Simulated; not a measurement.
Species: the aluminium ion Al11+. Configuration: [He].

All-electron calculation, non-relativistic Kohn-Sham, PBE, spin-unpolarised, spherical densities, point nucleus. Program: a radial shooting solver on a logarithmic mesh with Libxc functionals.

Energy parts (eV):
part                     energy
total                 -4377.714
kinetic                4376.410
electron-nucleus      -8971.725
Hartree                 429.403
exchange-correlation   -211.802

Orbitals (lengths in bohr, moments of r in powers of bohr; <r^-3> diverges for s and p1/2):
| orbital | occ. | eigenvalue (eV) | <1/r> | <r> | <r^-3> |
|---|---|---|---|---|---|
| 1s | 2 | -2003.321 | 12.68 | 0.1191 | - |

The highest occupied level is 1s at -2003.3 eV. For comparison, the ionisation energy in NIST's Atomic Spectra Database is 2086.0 eV (theoretical). In exact Kohn-Sham theory the highest level is minus the ionisation energy, but local and semilocal functionals leave it too shallow, through self-interaction and a potential that decays too fast; potentials with the right tail come closer. Virial ratio -V/T = 2.00030. Summed over all electrons, <r^2> = 0.03803 bohr^2, which gives a Langevin (diamagnetic) susceptibility term of -0.0301 x 10^-6 cm^3/mol. The electron density at the nucleus is 1332 e/bohr^3.

Cost: the calculation behind this took 0.03 s (wall time) on one thread (processor not recorded).
